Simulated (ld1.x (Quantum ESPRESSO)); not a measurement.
## PBE ultrasoft dataset for arsenic, fully relativistic all-electron reference.

ld1.x (Quantum ESPRESSO) 7.5 input, shortened:

```
&input
   title='As', zed=33., rel=2, dft='PBE', iswitch=3,
   config='[Ar] 3d10 4s2 4p3', rel_dist='average'
 /
 &inputp
   pseudotype=3, tm=.true., lloc=-1, rcloc=0.65,
   nlcc=.true., new_core_ps=.true., rcore=0.40
 /
6
4S  1  0   2.00   0.00  1.40  1.55  0.0
4S  1  0   0.00  -0.30  1.40  1.55  0.0
4P  2  1   3.00   0.00  1.35  1.85  0.0
4P  2  1   0.00   1.40  1.35  1.85  0.0
3D  3  2  10.00   0.00  0.50  0.65  0.0
3D  3  2   0.00  -2.65  0.50  0.65  0.0
 &test
   configts(1)='3d10 4s2 4p3'
 /
```

Open shells are filled in proportion to 2j + 1 (rel_dist='average').

All-electron outer shells of the reference configuration (PBE, scalar-relativistic, ld1.x):

| shell | level (eV) | outermost node (bohr) | outermost maximum (bohr) |
| --- | --- | --- | --- |
| 3s | -190.31 | 0.25 | 0.52 |
| 3p | -133.68 | 0.22 | 0.52 |
| 3d | -40.65 | – | 0.47 |
| 4s | -14.49 | 0.73 | 1.61 |
| 4p | -5.19 | 0.78 | 2.00 |

Results:

* Ghost test: ghost states, extra bound levels that the all-electron valence spectrum of the same l lacks: p3/2 at -141.7 eV, p1/2 at -131.3 eV (s not tested); a true bound ghost makes a file unfit for plane-wave use (spherical-Bessel basis up to 400 Ry, 20 bohr box)
* Largest excitation error: -27 meV (all-electron minus pseudo) for 3d10 4s1 4p0, out of 7 test configurations
* Lowest eigenvalue of the overlap operator: -0.11 (s channel); it is negative, so in a basis up to 400 Ry S is not positive definite and the file is unfit for use

Note: ghost states, extra bound levels that the all-electron valence spectrum of the same l lacks: p3/2 at -141.7 eV, p1/2 at -131.3 eV (s not tested). A true bound ghost makes a file unfit for plane-wave use. Its overlap operator is not positive definite in a basis up to 400 Ry (lowest eigenvalue s -0.11), so the file is unfit for use: the generalised eigenproblem breaks down once the basis is large enough, and its test numbers describe a broken file.

Generation and tests took about 3.3 s on one core of a shared server CPU.
